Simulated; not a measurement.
**Nudged elastic band run: Si24BH6Cl3**

The input (input.yaml):

```yaml
crystal:
  lattice:
    - [11.518769, 0.0, 0.0]
    - [3.83959, 6.650365, 0.0]
    - [0.0, 0.0, 16.418765]
  atoms:
    - { symbol: H, position: [0.1111111, 0.1666667, 0.0609059] }
    - { symbol: H, position: [0.4444444, 0.1666667, 0.0609059] }
    - { symbol: H, position: [0.7777778, 0.1666667, 0.0609059] }
    - { symbol: H, position: [0.1111111, 0.6666667, 0.0609059] }
    - { symbol: H, position: [0.4444444, 0.6666667, 0.0609059] }
    - { symbol: H, position: [0.7777778, 0.6666667, 0.0609059] }
    - { symbol: Si, position: [0.1111111, 0.1666667, 0.1522648] }
    - { symbol: Si, position: [0.4444444, 0.1666667, 0.1522648] }
    - { symbol: Si, position: [0.7777778, 0.1666667, 0.1522648] }
    - { symbol: Si, position: [0.1111111, 0.6666667, 0.1522648] }
    - { symbol: Si, position: [0.4444444, 0.6666667, 0.1522648] }
    - { symbol: Si, position: [0.7777778, 0.6666667, 0.1522648] }
    - { symbol: Si, position: [-0.11051322, 0.3309617, 0.20113149] }
    - { symbol: Si, position: [0.22264764, 0.33329411, 0.19770875] }
    - { symbol: Si, position: [0.55463087, 0.33495559, 0.1989537] }
    - { symbol: Si, position: [-0.11138936, 0.8332455, 0.19536549] }
    - { symbol: Si, position: [0.22259878, 0.83288493, 0.19976562] }
    - { symbol: Si, position: [0.55501407, 0.83433917, 0.20102925] }
    - { symbol: Si, position: [-0.12700034, 0.36298942, 0.34742633] }
    - { symbol: Si, position: [0.22597318, 0.32052526, 0.34122409] }
    - { symbol: Si, position: [0.5635595, 0.3494576, 0.34357366] }
    - { symbol: Si, position: [-0.11381353, 0.84164231, 0.3374608] }
    - { symbol: Si, position: [0.23275615, 0.85835229, 0.34660455] }
    - { symbol: Si, position: [0.54752274, 0.83948678, 0.34386094] }
    - { symbol: Si, position: [0.0005321, 0.01725953, 0.35646924] }
    - { symbol: Si, position: [0.33907854, 0.0125383, 0.4150873] }
    - { symbol: Si, position: [0.66164839, 0.00925259, 0.38359374] }
    - { symbol: Si, position: [0.00198265, 0.51001896, 0.38651745] }
    - { symbol: Si, position: [0.33092265, 0.51049445, 0.35368014] }
    - { symbol: Si, position: [0.65987522, 0.52107748, 0.40886191] }
    - { symbol: B, position: [0.01883575, 0.51956923, 0.50795472] }
    - { symbol: Cl, position: [-0.02159148, 0.38070737, 0.57454137] }
    - { symbol: Cl, position: [0.08614653, 0.66403876, 0.54716363] }
    - { symbol: Cl, position: [-0.32329091, 0.999892, 0.51127856] }
basis:
  ecutwfc: 420.0
kpoints:
  mp_grid: { grid: [2, 2, 1] }
hamiltonian:
  xc: pbe
  dispersion: d3bj
  pseudopotentials: { kind: paw, paw: { folder: soft_1 } }
scf:
  occupations: { method: gaussian, width: 0.02 }
  lower_state_search: "off"
neb:
  images: 3
  f_tol: 0.03
  initial_path: idpp
  max_iterations: 38
  optimiser: fire
  constraints: [{ sites: [0, 1, 2, 3, 4, 5, 6, 7, 8, 9, 10, 11] }]
  final_atoms:
    - { symbol: H, position: [0.1111111, 0.1666667, 0.0609059] }
    - { symbol: H, position: [0.4444444, 0.1666667, 0.0609059] }
    - { symbol: H, position: [0.7777778, 0.1666667, 0.0609059] }
    - { symbol: H, position: [0.1111111, 0.6666667, 0.0609059] }
    - { symbol: H, position: [0.4444444, 0.6666667, 0.0609059] }
    - { symbol: H, position: [0.7777778, 0.6666667, 0.0609059] }
    - { symbol: Si, position: [0.1111111, 0.1666667, 0.1522648] }
    - { symbol: Si, position: [0.4444444, 0.1666667, 0.1522648] }
    - { symbol: Si, position: [0.7777778, 0.1666667, 0.1522648] }
    - { symbol: Si, position: [0.1111111, 0.6666667, 0.1522648] }
    - { symbol: Si, position: [0.4444444, 0.6666667, 0.1522648] }
    - { symbol: Si, position: [0.7777778, 0.6666667, 0.1522648] }
    - { symbol: Si, position: [-0.11138936, 0.33324547, 0.19536549] }
    - { symbol: Si, position: [0.22259878, 0.3328849, 0.19976562] }
    - { symbol: Si, position: [0.55501407, 0.33433914, 0.20102925] }
    - { symbol: Si, position: [-0.11051322, 0.83096167, 0.20113149] }
    - { symbol: Si, position: [0.22264764, 0.83329408, 0.19770875] }
    - { symbol: Si, position: [0.55463087, 0.83495556, 0.1989537] }
    - { symbol: Si, position: [-0.11381353, 0.34164228, 0.3374608] }
    - { symbol: Si, position: [0.23275615, 0.35835226, 0.34660455] }
    - { symbol: Si, position: [0.54752274, 0.33948675, 0.34386094] }
    - { symbol: Si, position: [-0.12700034, 0.86298939, 0.34742633] }
    - { symbol: Si, position: [0.22597318, 0.82052523, 0.34122409] }
    - { symbol: Si, position: [0.5635595, 0.84945757, 0.34357366] }
    - { symbol: Si, position: [0.00198265, 0.01001893, 0.38651745] }
    - { symbol: Si, position: [0.33092265, 0.01049442, 0.35368014] }
    - { symbol: Si, position: [0.65987522, 0.02107745, 0.40886191] }
    - { symbol: Si, position: [0.0005321, 0.5172595, 0.35646924] }
    - { symbol: Si, position: [0.33907854, 0.51253827, 0.4150873] }
    - { symbol: Si, position: [0.66164839, 0.50925256, 0.38359374] }
    - { symbol: B, position: [0.01883575, 1.0195692, 0.50795472] }
    - { symbol: Cl, position: [-0.02159148, 0.88070734, 0.57454137] }
    - { symbol: Cl, position: [0.08614653, 1.16403873, 0.54716363] }
    - { symbol: Cl, position: [-0.32329091, 1.49989197, 0.51127856] }
  order_check: true
```

Run as:

```bash
$ dft run input.yaml --threads 2 --pin off --max-ram 5120MiB --backend cpu --events-out ev --progress --plain --runs-dir out
```

Output, in part (warnings, iteration lines):

```
NEB end point (image 0): max|allowed force component| = 2.097e-2 eV/Å (the criterion of neb.relax_end_points is 1.000e-2)
NEB end point (image 4): max|allowed force component| = 2.097e-2 eV/Å (the criterion of neb.relax_end_points is 1.000e-2)
WARN: dispersion: an atom stands within reach of a switch of its C6 between two reference coordination numbers of its element: through that C6 alone, e_disp changes by 0.025 eV or more while the distances to its neighbours run over a stretch of 0.05 Å that contains this geometry (sites counted from …
NEB iter   1: max|band force component| = 2.022e0 eV/Å  barrier→ = 5.3947 eV  barrier← = 5.3947 eV  Δτ_max = 0.0353 Å  (78 SCF iters)
NEB iter   2: max|band force component| = 1.924e0 eV/Å  barrier→ = 5.2423 eV  barrier← = 5.2423 eV  Δτ_max = 0.0653 Å  (33 SCF iters)
NEB iter   3: max|band force component| = 1.771e0 eV/Å  barrier→ = 5.1080 eV  barrier← = 5.1080 eV  Δτ_max = 0.0895 Å  (39 SCF iters)
NEB iter   4: max|band force component| = 1.520e0 eV/Å  barrier→ = 5.0069 eV  barrier← = 5.0069 eV  Δτ_max = 0.1060 Å  (39 SCF iters)
NEB iter   5: max|band force component| = 1.354e0 eV/Å  barrier→ = 4.7981 eV  barrier← = 4.7981 eV  Δτ_max = 0.1115 Å  (39 SCF iters)
NEB iter   6: max|band force component| = 2.019e0 eV/Å  barrier→ = 4.5572 eV  barrier← = 4.5572 eV  Δτ_max = 0.0077 Å  (39 SCF iters)
NEB iter   7: max|band force component| = 1.809e0 eV/Å  barrier→ = 4.5430 eV  barrier← = 4.5430 eV  Δτ_max = 0.0146 Å  (25 SCF iters)
NEB iter   8: max|band force component| = 1.436e0 eV/Å  barrier→ = 4.5154 eV  barrier← = 4.5154 eV  Δτ_max = 0.0199 Å  (29 SCF iters)
[... lines left out ...]
Error: NEB band did not converge after 38 iterations: max|band force component| = 1.57e0 eV/Å (threshold 3.0e-2); raise `neb.max_iterations` in a new run, which can start from the last band evaluated (`neb.initial_path`, with `crystal.atoms` and `neb.final_atoms` set to its first and last images), …
```

The run ended unconverged. The band didn't meet its force threshold, so its energies are provisional: the largest band force was still 1.57 eV/Å, and over the last iterations the top moved between 2.22 and 2.40 eV. Neighbouring images lie up to 3.7 Å apart, so the band is torn or far too coarse. Limits of this set-up: coarse k mesh, thin slab, slab without dipole correction, a typed lattice constant that wasn't relaxed here.

Final band (atoms are numbered from 1 in the order of the input):

| image | path coordinate (Å) | energy (eV) | Si27–Cl34 (Å) | Si28–B31 (Å) | Si25–B31 (Å) |
| --- | --- | --- | --- | --- | --- |
| 0 | 0.00 | 0.00 | 2.10 | 2.01 | 4.48 |
| 1 | 3.67 | 2.40 | 2.10 | 2.58 | 2.68 |
| 2 | 6.48 | 1.80 | 2.11 | 4.84 | 2.05 |
| 3 | 9.57 | 0.67 | 3.30 | 4.06 | 2.03 |
| 4 | 12.48 | 0.00 | 4.13 | 4.48 | 2.01 |

Time of the run: 49 min on 2 threads of Arm Neoverse V1, on a shared host, peak memory 2.9 GiB.
